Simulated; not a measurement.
`B/C(O)=C/C` + H₂ → `BC(=C)O` + CH₄  (hydrogenolysis of a C–C bond)

Isolated molecules relaxed with PBE0-D4/def2-TZVP; ΔE leaves out vibrations. CCSD(T)/CBS is the MP2 limit (def2-TZVPP, def2-QZVPP) plus CCSD(T) − MP2 in def2-TZVPP, frozen cores. This one scheme is used for every species. DFT in def2-TZVPP. B3LYP here is the variant with VWN-RPA as its local correlation; programs differ in this. Each species was taken in one conformer, which may not be the lowest.

Question: Is it downhill or uphill in electronic energy at CCSD(T)/CBS, and by how much? (An estimate is asked.)

Answer: the program gave: Downhill: ΔE = -12.1 kcal/mol.

Question: What do these levels give: PBE-D4, r2SCAN-D4, PBE0-D4, B3LYP-D4, ωB97X-V, B2PLYP, PBE0, HF/def2-TZVPP, MP2/def2-TZVPP, SCS-MP2/def2-TZVPP, CCSD/def2-TZVPP, HF/CBS(def2)? (Best estimate.)

Answer: Computed: PBE-D4 -10.5, r2SCAN-D4 -11.2, PBE0-D4 -11.4, B3LYP-D4 -12.2, ωB97X-V -12.1, B2PLYP -13.1, PBE0 -12.4, HF/def2-TZVPP -17.0, MP2/def2-TZVPP -11.2, SCS-MP2/def2-TZVPP -12.4, CCSD/def2-TZVPP -13.4, HF/CBS(def2) -17.0 kcal/mol.

Largest T1 diagnostic among the species: 0.013.

From PBE to PBE0 (25 % exact exchange), in def2-TZVPP and without D4, ΔE moves by −0.7 kcal/mol. The D4 term adds +1.8 kcal/mol with B3LYP and +1.0 kcal/mol with PBE0; it sums over pairs of atoms, weighted by their polarisabilities, and B3LYP, whose exchange is more repulsive, gets the larger term. In def2-TZVPP, CCSD(T) changes the Hartree–Fock value by +4.6 kcal/mol (the triples alone add +1.0 kcal/mol) and MP2 changes it by +5.8 kcal/mol.

Wall times of runs on species here (2 to 12 atoms): PBE0-D4/def2-TZVPP single point (4 runs), 0.05 to 15 s each; B3LYP-D4/def2-TZVPP single point (4 runs), 0.1 to 17 s each; wB97X-V/def2-TZVPP single point (4 runs), 0.15 to 32 s each; CCSD(T)/def2-TZVPP single point (4 runs), 0.1 s to 2.7 min each. They ran on 2 to 4 threads of Arm Neoverse V1 or Intel Xeon at 2.5 GHz (where recorded). Some hosts were shared with other jobs. The program was a development build.
